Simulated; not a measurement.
Results of a calculation; reference values are marked as such.
All-electron atom: U+ in [Xe] 4f14 5d10 5f4 6s1 6p6 7s2 (not the ground configuration).

Level of theory: scalar-relativistic Kohn-Sham, r2SCAN, spin-polarised, spherical densities, finite nucleus; open shells are filled with parallel spins first (spin-orbit coupling, left out, can overturn this in heavy ions); meta-GGA in the generalised Kohn-Sham scheme; Fermi nuclear charge, rms radius 5.8571 fm (a radial shooting solver on a logarithmic mesh with Libxc functionals).

Energy parts (eV):
part                       energy
total                  -760911.19
kinetic                 893658.43
electron-nucleus      -1924381.73
Hartree                 282655.68
exchange-correlation    -12843.57

Orbitals (lengths in bohr, moments of r in powers of bohr; <r^-3> diverges for s and p1/2):
[
 {"orbital": "1s up", "occ.": "1", "eigenvalue (eV)": "-116058.3", "<r^-3>": "-", "<1/r>": "122.6", "<r^2>": "0.0002620"},
 {"orbital": "1s down", "occ.": "1", "eigenvalue (eV)": "-116058.2", "<r^-3>": "-", "<1/r>": "122.6", "<r^2>": "0.0002620"},
 {"orbital": "2s up", "occ.": "1", "eigenvalue (eV)": "-21743.36", "<r^-3>": "-", "<1/r>": "28.91", "<r^2>": "0.003912"},
 {"orbital": "2s down", "occ.": "1", "eigenvalue (eV)": "-21743.34", "<r^-3>": "-", "<1/r>": "28.91", "<r^2>": "0.003912"},
 {"orbital": "2p up", "occ.": "3", "eigenvalue (eV)": "-18074.94", "<r^-3>": "47520", "<1/r>": "24.15", "<r^2>": "0.003497"},
 {"orbital": "2p down", "occ.": "3", "eigenvalue (eV)": "-18074.91", "<r^-3>": "47520", "<1/r>": "24.15", "<r^2>": "0.003497"},
 {"orbital": "3s up", "occ.": "1", "eigenvalue (eV)": "-5509.935", "<r^-3>": "-", "<1/r>": "10.67", "<r^2>": "0.02502"},
 {"orbital": "3s down", "occ.": "1", "eigenvalue (eV)": "-5509.403", "<r^-3>": "-", "<1/r>": "10.67", "<r^2>": "0.02502"},
 {"orbital": "3p up", "occ.": "3", "eigenvalue (eV)": "-4487.696", "<r^-3>": "11550", "<1/r>": "9.328", "<r^2>": "0.02684"},
 {"orbital": "3p down", "occ.": "3", "eigenvalue (eV)": "-4487.145", "<r^-3>": "11550", "<1/r>": "9.329", "<r^2>": "0.02683"},
 {"orbital": "3d up", "occ.": "5", "eigenvalue (eV)": "-3595.837", "<r^-3>": "1280", "<1/r>": "8.645", "<r^2>": "0.02238"},
 {"orbital": "3d down", "occ.": "5", "eigenvalue (eV)": "-3595.411", "<r^-3>": "1280", "<1/r>": "8.646", "<r^2>": "0.02238"},
 {"orbital": "4s up", "occ.": "1", "eigenvalue (eV)": "-1417.721", "<r^-3>": "-", "<1/r>": "4.649", "<r^2>": "0.1156"},
 {"orbital": "4s down", "occ.": "1", "eigenvalue (eV)": "-1417.368", "<r^-3>": "-", "<1/r>": "4.648", "<r^2>": "0.1156"},
 {"orbital": "4p up", "occ.": "3", "eigenvalue (eV)": "-1082.505", "<r^-3>": "3035", "<1/r>": "4.098", "<r^2>": "0.1347"},
 {"orbital": "4p down", "occ.": "3", "eigenvalue (eV)": "-1082.222", "<r^-3>": "3033", "<1/r>": "4.097", "<r^2>": "0.1347"},
 {"orbital": "4d up", "occ.": "5", "eigenvalue (eV)": "-742.5121", "<r^-3>": "306.9", "<1/r>": "3.699", "<r^2>": "0.1473"},
 {"orbital": "4d down", "occ.": "5", "eigenvalue (eV)": "-742.1834", "<r^-3>": "306.8", "<1/r>": "3.698", "<r^2>": "0.1473"},
 {"orbital": "4f up", "occ.": "7", "eigenvalue (eV)": "-382.7819", "<r^-3>": "68.33", "<1/r>": "3.351", "<r^2>": "0.1474"},
 {"orbital": "4f down", "occ.": "7", "eigenvalue (eV)": "-382.2421", "<r^-3>": "68.33", "<1/r>": "3.351", "<r^2>": "0.1473"},
 {"orbital": "5s up", "occ.": "1", "eigenvalue (eV)": "-321.7476", "<r^-3>": "-", "<1/r>": "2.080", "<r^2>": "0.5020"},
 {"orbital": "5s down", "occ.": "1", "eigenvalue (eV)": "-320.1005", "<r^-3>": "-", "<1/r>": "2.087", "<r^2>": "0.4992"},
 {"orbital": "5p up", "occ.": "3", "eigenvalue (eV)": "-218.8972", "<r^-3>": "702.5", "<1/r>": "1.797", "<r^2>": "0.6382"},
 {"orbital": "5p down", "occ.": "3", "eigenvalue (eV)": "-216.6074", "<r^-3>": "710.7", "<1/r>": "1.806", "<r^2>": "0.6323"},
 {"orbital": "5d up", "occ.": "5", "eigenvalue (eV)": "-109.1720", "<r^-3>": "57.83", "<1/r>": "1.488", "<r^2>": "0.8955"},
 {"orbital": "5d down", "occ.": "5", "eigenvalue (eV)": "-105.9943", "<r^-3>": "59.03", "<1/r>": "1.501", "<r^2>": "0.8828"},
 {"orbital": "6s up", "occ.": "1", "eigenvalue (eV)": "-58.0712", "<r^-3>": "-", "<1/r>": "0.8955", "<r^2>": "2.415"},
 {"orbital": "6s down", "occ.": "0", "eigenvalue (eV)": "-53.6585", "<r^-3>": "-", "<1/r>": "0.8795", "<r^2>": "2.503"},
 {"orbital": "6p up", "occ.": "3", "eigenvalue (eV)": "-32.6562", "<r^-3>": "119.3", "<1/r>": "0.7223", "<r^2>": "3.599"},
 {"orbital": "6p down", "occ.": "3", "eigenvalue (eV)": "-29.5434", "<r^-3>": "107.2", "<1/r>": "0.6952", "<r^2>": "3.846"},
 {"orbital": "5f up", "occ.": "4", "eigenvalue (eV)": "-11.8027", "<r^-3>": "5.543", "<1/r>": "0.9251", "<r^2>": "2.550"},
 {"orbital": "7s up", "occ.": "1", "eigenvalue (eV)": "-10.1866", "<r^-3>": "-", "<1/r>": "0.3417", "<r^2>": "15.00"},
 {"orbital": "7s down", "occ.": "1", "eigenvalue (eV)": "-9.7165", "<r^-3>": "-", "<1/r>": "0.3312", "<r^2>": "16.09"},
 {"orbital": "5f down", "occ.": "0", "eigenvalue (eV)": "-8.1992", "<r^-3>": "5.299", "<1/r>": "0.8962", "<r^2>": "2.973"}
]

The highest occupied level is 7s down at -9.717 eV. The configuration is held as typed, so some empty levels lie below it. The electron density at the nucleus is 6.762e+06 e/bohr^3 (large components only). The density falls to 0.001 e/bohr^3 at r = 5.02 bohr.

Cost: the calculation behind this needed 0.45 s of wall time on one thread (processor not recorded).
